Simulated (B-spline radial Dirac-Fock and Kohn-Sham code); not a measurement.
# How the binding energies of Bk⁺ add up

System: berkelium as Bk⁺, configuration [Rn] 5f9 7s1; nuclear rms radius 5.8153 fm (A = 247).

These are calculated numbers from a radial finite-basis atomic code; the model is Dirac-Fock ΔSCF + Breit + QED. The model has no electron correlation. Energies are counted from the vacuum level. Subshells whose hole state is unreliable or did not converge are left out.

All terms are in eV, carry their sign (relaxation lowers the binding energy) and add up to the binding energy; ⟨r⟩ is the mean radius of the orbital in the initial state.

```tsv
subshell	−ε (Koopmans)	relaxation	Gaunt	retardation	QED	binding energy	⟨r⟩ (bohr)
1s	132560.8	-112.08	-640.72	62.34	-309.88	131560.5	0.013
2s	25472.5	-68.14	-80.20	6.37	-53.12	25277.4	0.052
2p1/2	24583.8	-74.35	-134.57	12.24	-5.59	24381.5	0.042
2p3/2	19582.3	-67.17	-82.73	20.32	-7.26	19445.4	0.053
3s	6632.4	-40.12	-16.29	1.33	-12.48	6564.8	0.136
3p1/2	6227.1	-41.86	-27.13	1.98	-1.70	6158.4	0.127
3p3/2	5047.8	-37.87	-16.16	4.19	-2.00	4995.9	0.147
3d3/2	4417.9	-41.80	-12.09	1.21	0.82	4366.1	0.126
3d5/2	4187.8	-40.53	-8.53	1.32	0.26	4140.4	0.132
4s	1793.2	-20.39	-3.88	0.32	-3.38	1765.9	0.293
4p1/2	1606.2	-20.61	-6.54	0.45	-0.39	1579.1	0.291
4p3/2	1286.8	-18.49	-3.50	1.03	-0.48	1265.4	0.328
4d3/2	991.0	-18.90	-2.08	0.17	0.24	970.4	0.322
4d5/2	933.0	-18.29	-1.22	0.21	0.11	913.8	0.333
4f5/2	542.9	-19.40	-0.03	-0.10	0.23	523.6	0.318
4f7/2	527.3	-19.05	0.36	-0.09	0.18	508.7	0.324
5s	427.2	-9.52	-0.90	0.07	-0.87	416.0	0.606
5p1/2	349.4	-9.14	-1.47	0.09	-0.07	338.8	0.627
5p3/2	269.8	-7.86	-0.70	0.23	-0.10	261.4	0.704
5d3/2	153.3	-6.89	-0.27	0.02	0.07	146.2	0.779
5d5/2	141.0	-6.48	-0.10	0.03	0.04	134.5	0.806
5f	16.46	-3.53	0.12	-0.02	0.04	13.07	1.230
6p1/2	46.58	-2.00	-0.23	0.01	-0.01	44.35	1.500
6p3/2	33.12	-1.35	-0.09	0.03	0.00	?	1.762
7s	11.18	-0.05	-0.01	0.00	-0.02	11.09	3.847
```

**Question.** Which binding energy belongs in the row of 6p3/2?

**Answer.** 31.71 eV, the sum of the terms in that row (to rounding).

For the deepest level, K (1s), the Breit terms make up -0.440 % of the binding energy, QED -0.236 % and orbital relaxation -0.085 %.

Spin-orbit splittings: 2p 4936.1 eV, 3p 1162.5 eV, 3d 225.7 eV, 4p 313.8 eV, 4d 56.60 eV, 4f 14.89 eV, 5p 77.47 eV, 5d 11.68 eV.

Going to the tabulated ground configuration of the next ion removes an electron from Q1 (7s), computed at 11.09 eV. NIST lists 11.9 ± 0.4 eV as the ionisation energy of this species (semi-empirical), +0.81 eV from the computed value. Where a p, d or f shell is open in either ion the computed value averages over both j values and all terms, while the table refers to the lowest levels; that difference holds spin-orbit splitting (largest in heavy or highly charged ions), term energies where several electrons share open shells, and correlation, and it can reach 10 % or more.
